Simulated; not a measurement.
`N=C[Te][SiH3]` at its PBE0-D4/def2-TZVP geometry, where that method's forces vanish. Charge 0, multiplicity 1. Te takes the def2 core potential.

```xyz
9

N     1.2013   -0.8670   -1.3745
C     0.2377   -0.2018   -1.8198
Te   -1.2599    0.9572   -0.8158
Si   -0.5007    0.3558    1.4776
H     1.2969   -0.8526   -0.3599
H     0.0774   -0.1601   -2.8994
H     0.9760    0.5094    1.5668
H    -1.1726    1.3021    2.3999
H    -0.8561   -1.0431    1.8251
```

Task: What forces (eV/Å) does ωB97M-V/def2-TZVPP give on these atoms? (Best estimate.)

Result: The calculation gave: 
```
N1   0.082 -0.054  0.034
C2  -0.158  0.106 -0.079
Te3  0.101 -0.068  0.083
Si4  0.033 -0.026  0.101
H5  -0.050  0.030 -0.041
H6   0.054 -0.037  0.081
H7  -0.187 -0.012 -0.015
H8   0.081 -0.117 -0.114
H9   0.044  0.178 -0.050
```

Wall-clock times of runs on this molecule (9 atoms): PBE0-D4/def2-TZVPP single point, 2 s; PBE0-D4/def2-TZVP relaxation, 52 s. They ran on 4 threads of Arm Neoverse V2. The hosts were shared with other jobs. The program was a development build.
